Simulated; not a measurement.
Cost and result for the atomization energy of CH$_{8}$AlNSSi (13 atoms, 13 bonds).

```xyz
13

C     0.1682   -1.8848    0.5460
N    -0.9871   -1.0358    0.3506
Si   -0.9823    0.4317   -0.5061
Al    0.9095    1.6601   -1.3379
S    -0.1058    2.2548    0.8017
H     0.5910   -1.7969    1.5536
H     0.9485   -1.6030   -0.1650
H    -0.0771   -2.9363    0.3698
H    -1.7683   -1.2577    0.9480
H    -2.3987    0.8854   -0.5577
H     2.3411    1.0355   -1.0503
H     0.6029    2.7920   -2.4026
H     0.7582    1.4551    1.4501
```

The species carries charge 0 and has multiplicity 1. The bonds changed during the relaxation, so this is another structure than the one it started from. Geometry: relaxed with PBE0-D4/def2-TZVP. It is one conformer, not always the lowest. Program: an electronic-structure code. All runs use 4 threads of an Arm Neoverse V1 on a shared host. Times are those of one run each, without the atoms' runs, and a repeat can differ threefold. Electronic energies, without spin–orbit coupling; frozen cores. CCSD(T)/CBS adds CCSD(T) − MP2 in def2-TZVPP to the MP2 limit, and its time is that of the two runs behind it. T1 = 0.012. B3LYP takes the VWN-RPA correlation (the form of Gaussian; ORCA's B3LYP/G).

CCSD(T)/CBS is a level of theory with its own doubt, some kJ/mol a heavy atom from the limit and from the frozen cores, so smaller differences don't rank the functionals.

| level | functions | wall time | atomization (kJ/mol) | difference from CCSD(T)/CBS | per bond |
| --- | --- | --- | --- | --- | --- |
| PBE-D4/def2-TZVPP (with forces) | 300 | 3.6 s | 4206.3 | 39.6 | 3.0 |
| PBE0-D4/def2-TZVPP | 300 | 5.5 s | 4154.6 | -12.1 | -0.9 |
| r2SCAN-D4/def2-TZVPP (with forces) | 300 | 7.5 s | 4171.1 | 4.4 | 0.3 |
| B3LYP-D4/def2-TZVPP (with forces) | 300 | 8.5 s | 4164.2 | -2.5 | -0.2 |
| B2PLYP/def2-TZVPP | 300 | 9 s | 4098.3 | -68.4 | -5.3 |
| ωB97X-V/def2-TZVPP | 300 | 13 s | 4195.2 | 28.5 | 2.2 |
| ωB97M-V/def2-TZVPP (with forces) | 300 | 18 s | 4184.1 | 17.4 | 1.3 |
| MP2/def2-QZVPP | 564 | 35 s | 4133.1 | -33.6 | -2.6 |
| CCSD(T)/def2-TZVPP | 300 | 4.8 min | 4044.8 | -121.9 | -9.4 |
| CCSD(T)/CBS(def2) | – | 5.4 min | 4166.7 | 0.0 | 0.0 |

The D4 term adds +53.5 kJ/mol with B3LYP and +28.5 kJ/mol with PBE0; it sums over pairs of atoms, weighted by their polarisabilities, and B3LYP, whose exchange is more repulsive, gets the larger term. From PBE to PBE0 (25 % exact exchange), in def2-TZVPP and without D4, the atomization energy moves by −47.0 kJ/mol: exact exchange takes away binding that semilocal exchange gives to molecules. In def2-TZVPP, CCSD(T) changes the Hartree–Fock value by +1055.2 kJ/mol (the triples alone add +59.4 kJ/mol) and MP2 changes it by +1071.3 kJ/mol; breaking electron pairs costs correlation energy, which Hartree–Fock lacks.
